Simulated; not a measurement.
Results at the PBE0-D4/def2-TZVP geometry: LUMO energy (ωB97M-V/def2-TZVPP) 0.37 eV; size of the dipole moment (B3LYP/def2-TZVPP) 2.22 D; size of the dipole moment (PBE/def2-TZVPP) 2.02 D.

Each molecule was computed in one conformer, which needn't be the lowest.

(1) Which molecule gave them?
A. `C[SiH]1[AlH][Se]1`
B. `F[SiH]1BCO1`
C. `[GeH3][CH2]N1C=C1`
D. `O=CB[SiH2]F`

Answers

(1) D. The others give `C[SiH]1[AlH][Se]1`: -0.10, 2.03, 1.78; `F[SiH]1BCO1`: -0.60, 2.41, 2.22; `[GeH3][CH2]N1C=C1`: 1.77, 1.89, 1.82.

B3LYP here is the variant with VWN-RPA as its local correlation; programs differ in this.

Wall times of runs on species here: PBE0-D4/def2-TZVP vibrational analysis (3 runs), 1.7 to 3.3 min each. They ran on 2 to 4 threads of Arm Neoverse V1 or Intel Xeon 6975P-C (where recorded). Some shared hosts; development build.
